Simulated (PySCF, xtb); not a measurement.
B(H)3(PH3) cation (BH6P), SMILES B.P (of its parts, which are bonded in the computed structure), charge +1, multiplicity 2.

Geometry optimised at r2SCAN-D4/def2-TZVP. The multiplicity is an assumed one; other spin states were not compared. The isomer is the one that the SMILES or the coordinates give; other isomers of the formula were not compared.

These are C-PCM-M06-2X/def2-SVP in PySCF values and carry that method's errors.

The values are the electrostatic part of the solvation free energy, E(continuum) − E(gas) at the gas-phase geometry, in a cavity of scaled van der Waals radii (PySCF's table); cavitation and dispersion terms are not included.

Question: Estimate the values in water (ε = 78.36), ethylethanoate (ε = 5.99), methanol (ε = 32.61). (Estimate from the structure and the level; the computed values follow.)

Answer: 
```
solvent             ε  ΔG(elec) (kcal/mol)
--------------  -----  -------------------
water           78.36                -65.7
ethylethanoate   5.99                -55.4
methanol        32.61                -64.5
```

For comparison, GFN2-xTB/ALPB(water) (xtb, at the GFN2-xTB geometry, all terms of that model) gives -57.8 kcal/mol.
